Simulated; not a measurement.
## Energy profile

The step: CH₄BCl₂N ([CH3][NH][B]([Cl])[Cl]) + H₂ → BHCl₂ ([Cl][BH][Cl]) + CH₅N ([CH3][NH2]) (still joined by a long B–N bond); bonds formed: B1–H7, N2–H6; bonds broken: H6–H7; bonds weakened to dative contacts: B1–N2 (atoms numbered as in the saddle structure below).

```tsv
atom	x (Å)	y (Å)	z (Å)
B1	0.1356	0.8917	0.7996
N2	0.4003	-0.4419	0.0940
C3	-0.2072	-0.7733	-1.1814
Cl4	-0.6738	2.1921	-0.1409
Cl5	1.4882	1.3685	1.8865
H6	-0.4859	-0.3138	1.1862
H7	-0.8610	0.4475	1.6823
H8	1.3437	-0.7799	0.2145
H9	-0.0847	-1.8382	-1.3862
H10	-1.2759	-0.5555	-1.1479
H11	0.2207	-0.1973	-2.0069
```

Electronic energies by CCSD(T) at an estimated basis limit (MP2 extrapolated from triple and quadruple zeta, plus CCSD(T) − MP2 in triple zeta), on PBE0-D4/def2-TZVP structures; CH6BCl2N, singlet; no counterpoise correction. Basis: def2-TZVPP and def2-QZVPP; cores frozen in the correlated methods. Extrapolation: Hartree–Fock as exp(−7.88 √X), correlation as X^−2.97.

(1) Give the profile in kJ/mol, counted from the separated reactants. (To be estimated.)

T1 diagnostic: at most 0.012.

## Answers

(1) By the calculation:
```
                                                                                                                                    point  kJ/mol
           separated: CH4BCl2N (linked as [CH3][NH][B]([Cl])[Cl]; B1, N2, C3, Cl4, Cl5, H8, H9, H10, H11; singlet) + H2 (H6, H7; singlet)     0.0
                                                                                                                          start structure    -2.9
                                                                                                                                   saddle   187.6
                                                                                                                            end structure   -27.3
separated: BHCl2 (linked as [Cl][BH][Cl]; B1, Cl4, Cl5, H7; singlet) + CH5N (linked as [CH3][NH2]; N2, C3, H6, H8, H9, H10, H11; singlet)   115.7
```

For scale, one of the runs: CCSD(T)/def2-TZVPP, 261 basis functions, launched by `dft run in.yaml --threads 8 --pin off --events-out ev --progress --plain --max-ram 19148MiB`. Time: 93 s of wall clock on 8 CPU threads of an Arm Neoverse V1; the host was shared. Peak host memory: 6.2 GiB.
